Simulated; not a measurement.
Values are calculated unless marked as measured or tabulated.
The antimony ion Sb33+, configuration [Ar].

Code: a radial shooting solver on a logarithmic mesh with Libxc functionals. Model: non-relativistic Kohn-Sham, HCTH/407, spin-polarised, spherical densities, point nucleus; relativity is left out, which matters for an element this heavy.

Energy parts (eV):
| part | energy |
|---|---|
| total | -149636.782 |
| kinetic | 149602.683 |
| electron-nucleus | -321078.159 |
| Hartree | 24815.875 |
| exchange-correlation | -2977.180 |

Orbitals (lengths in bohr, moments of r in powers of bohr; <r^-3> diverges for s and p1/2; r(max) is where P^2 peaks):
orbital	occ.	eigenvalue (eV)	r(max)	<r^-3>	<r>
1s	2	-30885.27	0.01976	-	0.02983
2s	2	-6019.152	0.1088	-	0.1273
2p	6	-5764.556	0.08512	4398	0.1084
3s	2	-2245.831	0.2942	-	0.3120
3p	6	-2149.556	0.2785	1032	0.2983

The highest occupied level is 3p at -2149.6 eV. The density falls to 0.001 e/bohr^3 at r = 0.88 bohr. For comparison, the ionisation energy in NIST's Atomic Spectra Database is 2190 eV (theoretical). In exact Kohn-Sham theory the highest level is minus the ionisation energy, but local and semilocal functionals leave it too shallow, through self-interaction and a potential that decays too fast; potentials with the right tail come closer. Virial ratio -V/T = 2.00023.

Cost: the run behind this took 0.13 s on one thread (processor not recorded).
